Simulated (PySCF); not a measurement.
Input file for PySCF: U-HF/6-31G* on CH7BO (SMILES B.CO), a point of a bond scan (R = 1.199 Å).

```python
from pyscf import gto, scf, dft, mp
from pyscf.data.elements import chemcore

mol = gto.M(
    atom='''
    B    -1.28611988   -0.28226330   -0.59952061
    H    -1.70875670   -0.75201130    0.43019519
    H    -1.57222308    0.87008854   -0.78464485
    H    -1.36847053   -1.00157758   -1.55995354
    C     0.79499323    0.50931262    0.81305449
    O     0.36802072   -0.21634537   -0.36034185
    H     0.30108008    0.03211151    1.79552752
    H     0.43840375    1.52556409    0.67830031
    H     1.88229508    0.49119923    0.86493252
    H     0.69924440   -1.12255278   -0.33303041
    ''',
    basis='6-31g*',
    cart=True,
    charge=0, spin=0, verbose=3, max_memory=1800)
mf = scf.UHF(mol)
mf.conv_tol = 1e-8
mf.max_cycle = 100
mf.init_guess_breaksym = True
mf.kernel()
if not mf.converged:
    mf = mf.newton().run(mf.mo_coeff, mf.mo_occ)
for _ in range(4):
    mo, _, stable, _ = mf.stability(return_status=True)
    if stable:
        break
    mf.kernel(mf.make_rdm1(mo, mf.mo_occ))
```

Program output:

```
converged SCF energy = -141.434325743887  <S^2> = 3.0336729e-09  2S+1 = 1
<class 'pyscf.scf.uhf.UHF'> wavefunction is stable in the internal stability analysis
```

Self-consistency was reached.

Cost: roughly 2.3 core-seconds.
